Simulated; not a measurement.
Reaction (formal exchange of groups at the Si–O bond): `CO[SiH](N)F` + `CO[SiH](C)N` → `CO[Si@@H](N)[Si@H](N)F` + `COC`

Isolated molecules relaxed with PBE0-D4/def2-TZVP; ΔE leaves out vibrations. CCSD(T)/CBS adds triple-zeta CCSD(T) − MP2 to the extrapolated MP2 energy (def2 sets, frozen cores). DFT in def2-TZVPP. B3LYP here is the variant with VWN-RPA as its local correlation; programs differ in this. One conformer a species, not always the lowest.

```tsv
level	ΔE (kcal/mol)	difference from CCSD(T)/CBS
PBE-D4	44.6	-8.0
r2SCAN-D4	51.2	-1.4
PBE0-D4	47.8	-4.8
B3LYP-D4	49.5	-3.1
ωB97X-V	49.8	-2.8
ωB97M-V	52.7	0.1
B2PLYP	52.2	-0.4
PBE	45.2	-7.4
r2SCAN	51.4	-1.2
PBE0	48.4	-4.2
B3LYP	50.4	-2.2
HF/def2-TZVPP	55.8	3.2
MP2/def2-TZVPP	54.7	2.1
SCS-MP2/def2-TZVPP	53.6	1.0
CCSD/def2-TZVPP	52.9	0.3
CCSD(T)/def2-TZVPP	52.0	-0.6
HF/def2-QZVPP	56.3	3.7
MP2/def2-QZVPP	55.2	2.6
SCS-MP2/def2-QZVPP	54.2	1.6
HF/CBS(def2)	56.3	3.7
MP2/CBS(def2)	55.3	2.7
CCSD/CBS(def2)	53.4	0.8
CCSD(T)/CBS	52.6	0
```

Largest T1 diagnostic among the species: 0.012.

In def2-TZVPP, CCSD(T) changes the Hartree–Fock value by −3.8 kcal/mol (the triples alone add −0.9 kcal/mol) and MP2 changes it by −1.1 kcal/mol. The D4 term adds −0.9 kcal/mol with B3LYP and −0.6 kcal/mol with PBE0; it sums over pairs of atoms, weighted by their polarisabilities, and B3LYP, whose exchange is more repulsive, gets the larger term. From PBE to PBE0 (25 % exact exchange), in def2-TZVPP and without D4, ΔE moves by +3.2 kcal/mol.

CCSD(T)/CBS has its own doubt, a few kJ/mol and more with outer-core shells, so smaller differences from it don't rank the levels.

Wall-clock times of runs on species here (9 to 16 atoms): PBE0-D4/def2-TZVPP single point (4 runs), 1.1 to 6 s each on 2 to 4 threads, plus one NVIDIA H100 GPU for 2 of the runs; PBE0-D4/def2-TZVP vibrational analysis (3 runs), 36 s to 3.7 min each on 3 to 4 threads, plus one NVIDIA H100 GPU for one of the runs. They ran on AMD EPYC 7R13 or Arm Neoverse V1 (where recorded). Some hosts and some GPUs were shared, so the times are rough. The program was a development build.
